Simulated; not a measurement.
Values are calculated unless marked as measured or tabulated.
Task: Numerical settings for neutral seaborgium, [Rn] 5f14 6d4 7s2. Code: a radial shooting solver on a logarithmic mesh with Libxc functionals. Model: non-relativistic Kohn-Sham, PBEsol, spin-unpolarised, spherical densities, point nucleus; relativity is left out, which matters for an element this heavy. The defaults (mesh step 0.008 in ln r, mesh end at 40 bohr or more with all orbitals vanishing there, Anderson mixing 0.5 over 9 steps, residual threshold near 1e-9 with the energy settled to 1e-9 hartree or 1e-11 of itself, here a cap of 57 iterations) give E = -35923.616 hartree and 7s at -4.377 eV in 14 iterations. Run on one thread of a shared host, so times are rough (Arm Neoverse N1): 0.21 s of CPU time, 0.21 s wall, 14 iterations on 2728 mesh points. One setting is changed at a time: mesh step in ln r 0.12; mesh step in ln r 0.005; mesh step in ln r 0.003; mesh end (bohr) 5; mesh end (bohr) 12; residual threshold 1e-13; residual threshold 1e-16; mixing 1; linear mixing, mixing 0.2; linear mixing, mixing 0.5; mixing history 20; iteration cap 5. Which runs fail to converge, and which converge to a wrong energy?

Result: Not converged within the cap: mesh step in ln r 0.12; residual threshold 1e-16; linear mixing, mixing 0.2; iteration cap 5. Settled on a wrong energy, with an occupied level pushed above zero by the early mesh end: mesh end (bohr) 5 (+0.282 hartree). Apart from these: no run marked as converged misses the energy by more than 1 mhartree.
